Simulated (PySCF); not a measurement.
CH$_{2}$Cl, charge +1, singlet, at a GFN2-xTB geometry (a state made from the parent by changing its charge).

PySCF was given this input:
```python
from pyscf import gto, scf, dft, tdscf

mol = gto.Mole()
mol.atom = '''
    C    -1.022296    0.027069   -0.039868
    Cl    0.548249   -0.014517    0.021381
    H    -1.568246    0.979122   -0.066484
    H    -1.618203   -0.894749   -0.057783
'''
mol.basis = '6-31+g*'
mol.charge = 1
mol.spin = 0
mol.verbose = 3
mol.build()

mf = dft.RKS(mol)
mf.xc = 'pbe0'
mf.kernel()
td = mf.TDA()
td.nstates = 5
td.kernel()
td.analyze()
```

### Question
What HOMO-LUMO gap does PySCF with PBE0/6-31+G*, TDA give?

### Answer
5.60 eV

### Question
Give the HOMO energy at the level PBE0/6-31+G*, TDA.

### Answer
-16.83 eV

### Question
Estimate the excitation energies found that PBE0/6-31+G*, TDA returns for this input.

### Answer
3.55, 8.09, 8.10, 8.14, 9.71 eV
